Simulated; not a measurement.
Calculated with an electronic-structure code (gas phase, PBE0-D4/def2-TZVP geometries, no zero-point term in ΔE). CCSD(T)/CBS adds triple-zeta CCSD(T) − MP2 to the extrapolated MP2 energy (def2 sets, frozen cores). This one scheme is used for every species. Functionals use def2-TZVPP. B3LYP here is the variant with VWN-RPA as its local correlation; programs differ in this. HSE06 is defined as in plane-wave codes. For Ge outer-core shells are correlated without core-valence functions, which leaves a few kJ/mol of doubt a bond. Scalar relativity is left out up to krypton. One conformer a species, not always the lowest.

Reaction (ligand exchange at a Ge–O bond): `[OH][Ge]([F])([F])[F]` + CH₃OH → `C[O][Ge]([F])([F])[F]` + H₂O

| level | ΔE (kJ/mol) | difference from CCSD(T)/CBS |
| --- | --- | --- |
| LDA (SPW92) | 1.7 | 6.4 |
| PBE-D4 | 0.0 | 4.7 |
| revPBE-D4 | -1.5 | 3.2 |
| BLYP-D4 | -3.0 | 1.7 |
| r2SCAN-D4 | 0.0 | 4.7 |
| B97M-V | 1.3 | 6.0 |
| PBE0-D4 | 0.3 | 5.0 |
| B3LYP-D4 | -2.2 | 2.5 |
| r2SCANh-D4 | 0.2 | 4.9 |
| r2SCAN0-D4 | 0.4 | 5.1 |
| BHLYP-D4 | -1.8 | 2.9 |
| CAM-B3LYP-D4 | -0.8 | 3.9 |
| ωB97X-V | -0.4 | 4.3 |
| ωB97M-V | -0.2 | 4.5 |
| B2PLYP | 0.4 | 5.1 |
| PBE-QIDH | 0.5 | 5.2 |
| PBE | 3.1 | 7.8 |
| revPBE | 4.1 | 8.8 |
| r2SCAN | 1.0 | 5.7 |
| PBE0 | 3.2 | 7.9 |
| B3LYP | 2.8 | 7.5 |
| r2SCANh | 1.2 | 5.9 |
| r2SCAN0 | 1.5 | 6.2 |
| HSE06 | 3.2 | 7.9 |
| BHLYP | 2.6 | 7.3 |
| CAM-B3LYP | 2.2 | 6.9 |
| LC-ωPBE | 2.3 | 7.0 |
| HF/def2-SVP | 2.4 | 7.1 |
| MP2/def2-SVP | -0.3 | 4.4 |
| CCSD/def2-SVP | 0.2 | 4.9 |
| CCSD(T)/def2-SVP | -0.6 | 4.1 |
| HF/def2-TZVPP | 3.3 | 8.0 |
| MP2/def2-TZVPP | -3.1 | 1.6 |
| SCS-MP2/def2-TZVPP | -1.9 | 2.8 |
| CCSD/def2-TZVPP | -1.5 | 3.2 |
| CCSD(T)/def2-TZVPP | -2.5 | 2.2 |
| HF/def2-QZVPP | 2.7 | 7.4 |
| SCS-MP2/def2-QZVPP | -3.2 | 1.5 |
| HF/CBS(def2) | 2.6 | 7.3 |
| CCSD/CBS(def2) | -3.7 | 1.0 |
| CCSD(T)/CBS | -4.7 | 0 |

Largest T1 diagnostic among the species: 0.012.

At CCSD(T), def2-SVP lies +4.1 kJ/mol from the extrapolated value and def2-TZVPP +2.2 kJ/mol. Leaving LDA and LC-ωPBE aside and taking each functional with its dispersion term where it has one, the values spread over 4.3 kJ/mol, from BLYP-D4 to B97M-V. In def2-TZVPP, CCSD(T) changes the Hartree–Fock value by −5.8 kJ/mol (the triples alone add −1.0 kJ/mol) and MP2 changes it by −6.3 kJ/mol.

CCSD(T)/CBS has its own doubt, a few kJ/mol and more with outer-core shells, so smaller differences from it don't rank the levels.

Wall times of runs on species here (3 to 9 atoms): revPBE-D4/def2-TZVPP single point (4 runs), 0.2 to 6.5 s each on 2 to 4 threads; BHLYP-D4/def2-TZVPP single point (4 runs), 0.25 to 14 s each on 2 to 4 threads; r2SCANh-D4/def2-TZVPP single point (4 runs), 0.4 to 16 s each on 2 to 4 threads; wB97X-V/def2-TZVPP single point (4 runs), 0.5 to 27 s each on 2 to 4 threads; PBE0-D4/def2-TZVP relaxation (4 runs), 0.8 s to 2.1 min each on 2 to 4 threads, plus one NVIDIA H100 GPU for one of the runs; MP2/def2-QZVPP single point (2 runs), 10 s to 1.8 min each on 2 to 4 threads, plus one NVIDIA H100 GPU for one of the runs. The processor was Arm Neoverse V1 (where recorded). Some hosts and some GPUs were shared, and the program was a development build.
